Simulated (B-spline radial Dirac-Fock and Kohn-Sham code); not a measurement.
X-ray form factors of plutonium in several charge states

Level of theory: configuration-average Dirac-Fock orbitals; an atomic code on a B-spline grid.

Configurations: Pu³⁷⁺ [Kr] 4d10 4f11; Pu⁴²⁺ [Kr] 4d10 4f6; Pu⁴⁵⁺ [Kr] 4d10 4f3; Pu⁴⁷⁺ [Kr] 4d10 4f1. The first column is f₀ of Pu³⁷⁺, the others are differences from it.

```
s (Å⁻¹)   Pu³⁷⁺  Δ Pu⁴²⁺  Δ Pu⁴⁵⁺  Δ Pu⁴⁷⁺
      0  57.000   -5.000   -8.000  -10.000
   0.05  56.929   -4.986   -7.979   -9.974
    0.1  56.717   -4.945   -7.916   -9.898
   0.15  56.366   -4.876   -7.812   -9.772
    0.2  55.880   -4.782   -7.668   -9.598
   0.25  55.264   -4.663   -7.487   -9.378
    0.3  54.524   -4.522   -7.271   -9.116
   0.35  53.669   -4.360   -7.023   -8.815
    0.4  52.707   -4.180   -6.746   -8.479
   0.45  51.648   -3.984   -6.445   -8.113
    0.5  50.502   -3.774   -6.124   -7.720
    0.6  47.993   -3.328   -5.434   -6.878
    0.7  45.271   -2.861   -4.709   -5.991
    0.8  42.425   -2.395   -3.982   -5.096
    0.9  39.542   -1.948   -3.278   -4.226
      1  36.697   -1.534   -2.620   -3.408
    1.1  33.955   -1.163   -2.024   -2.664
    1.2  31.367   -0.841   -1.501   -2.005
    1.4  26.785   -0.350   -0.687   -0.967
    1.6  23.085   -0.046   -0.163   -0.283
```

Values without a named source are computed, but for edge energies of neutral atoms, which are taken from tables.
